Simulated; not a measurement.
Values are calculated unless marked as measured or tabulated.
Correlation energies from several functionals, in hartree. Species: Cr [Ar] 3d5 4s1; Te34+ [Ar]; Sb [Kr] 4d10 5s2 5p3; Ga+ [Ar] 3d10 4s2; Rg [Rn] 5f14 6d10 7s1. Code: a radial shooting solver on a logarithmic mesh with Libxc functionals. Model: non-relativistic Kohn-Sham, r2SCAN, spin-polarised, spherical densities, point nucleus; meta-GGA in the generalised Kohn-Sham scheme. Every spin shell is full or empty, so the densities are truly spherical. Functionals are evaluated on that one density, not self-consistently.

[
 {"functional": "PW92", "Cr": "-1.9384", "Te34+": "-2.1407", "Sb": "-4.8339", "Ga+": "-2.7148", "Rg": "-12.087"},
 {"functional": "PZ", "Cr": "-1.9282", "Te34+": "-2.1455", "Sb": "-4.8307", "Ga+": "-2.7110", "Rg": "-12.104"},
 {"functional": "Wigner", "Cr": "-1.1094", "Te34+": "-0.99685", "Sb": "-2.6493", "Ga+": "-1.5958", "Rg": "-6.0202"},
 {"functional": "Chachiyo", "Cr": "-1.9015", "Te34+": "-2.1237", "Sb": "-4.7692", "Ga+": "-2.6740", "Rg": "-11.968"},
 {"functional": "PBE", "Cr": "-0.98538", "Te34+": "-0.88063", "Sb": "-2.7041", "Ga+": "-1.4328", "Rg": "-7.3524"},
 {"functional": "P86", "Cr": "-1.1186", "Te34+": "-1.2309", "Sb": "-3.0668", "Ga+": "-1.6298", "Rg": "-8.2142"},
 {"functional": "PW91", "Cr": "-1.0755", "Te34+": "-1.0263", "Sb": "-2.9209", "Ga+": "-1.5570", "Rg": "-7.8515"},
 {"functional": "AM05", "Cr": "-1.7768", "Te34+": "-1.9594", "Sb": "-4.5060", "Ga+": "-2.5014", "Rg": "-11.470"},
 {"functional": "TPSS", "Cr": "-0.98554", "Te34+": "-0.88584", "Sb": "-2.7047", "Ga+": "-1.4371", "Rg": "-7.3457"},
 {"functional": "revTPSS", "Cr": "-1.0043", "Te34+": "-0.89554", "Sb": "-2.7382", "Ga+": "-1.4602", "Rg": "-7.3960"},
 {"functional": "SCAN", "Cr": "-0.99218", "Te34+": "-0.88012", "Sb": "-2.6981", "Ga+": "-1.4500", "Rg": "-7.3974"},
 {"functional": "r2SCAN", "Cr": "-1.0006", "Te34+": "-0.88843", "Sb": "-2.7142", "Ga+": "-1.4589", "Rg": "-7.3959"},
 {"functional": "B95", "Cr": "-1.1552", "Te34+": "-1.3013", "Sb": "-3.2836", "Ga+": "-1.7223", "Rg": "-9.1883"}
]

Cost: 5 timed runs behind this needed 0.11 to 0.39 s of wall time each (median 0.18 s), on one thread (processor not recorded).
